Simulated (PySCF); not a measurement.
# CH3GeN

CH3GeN is a small molecule, neutral, singlet. The structure, one conformer, was relaxed in the gas phase by PBE0-D3(BJ)/def2-SVP. No frequency run checks that it is a minimum.

SMILES: N#[C][GeH3]

```xyz
6

Ge    0.104   -0.501    0.348
C    -0.294    1.073   -0.687
N    -0.536    2.020   -1.310
H     0.604   -0.026    1.714
H    -1.197   -1.299    0.465
H     1.181   -1.277   -0.414
```
Atoms count from 1 in this order.

Shieldings: GIAO PBE0/pcSseg-2. Shifts are against computed references at the same level: C TMS (σ 184.1 ppm), H TMS (σ 31.24 ppm). Core levels by delta-SCF with SCAN, pcX-2 on the ionised atom and pcseg-1 elsewhere, spin-free X2C; from the vacuum level, for chosen atoms.

Q: Give the shieldings and core levels atom by atom.

A: 
```csv
atoms,bonded to,σ (ppm),δ (ppm),core level (eV)
Ge1,1 C + 3 H,1619.0,-,-
C2,1 Ge + 1 N,59.3,124.9,1s 291.97
N3,1 C,-107.7,-,1s 405.33
H4 H5 H6,1 Ge,26.97,4.27,-
```

Values are those of this one static structure, with the three H of a rotating XH3 group averaged; atoms that internal rotation interchanges would show their mean in an NMR spectrum.

The core-hole states of C2, N3 are spin-contaminated (⟨S²⟩ 0.83, 0.82 against 0.75 for a pure doublet), so those values and differences from them are less sure.

Q: By CAM-B3LYP/def2-SVPD (TDDFT singlets, Tamm-Dancoff triplets, ionisation by delta-SCF), where does absorption start, and what does vertical ionisation take?

A: The first singlet with intensity lies at 7.48 eV (f 0.003); what lies below it is dark. The lowest singlet lies at 7.15 eV (f 0.000), the strongest of the first 6 at 8.68 eV (f 0.032), the lowest triplet at 5.89 eV; vertical ionisation takes 12.26 eV.

Shieldings and excitations lack spin-orbit coupling, which matters at and next to atoms heavier than Zn.

The 3 runs behind this took 64 s in all, one thread each of Arm Neoverse N1 on a shared host, launched as `OMP_NUM_THREADS=1 python cluster_run.py task.json out`.
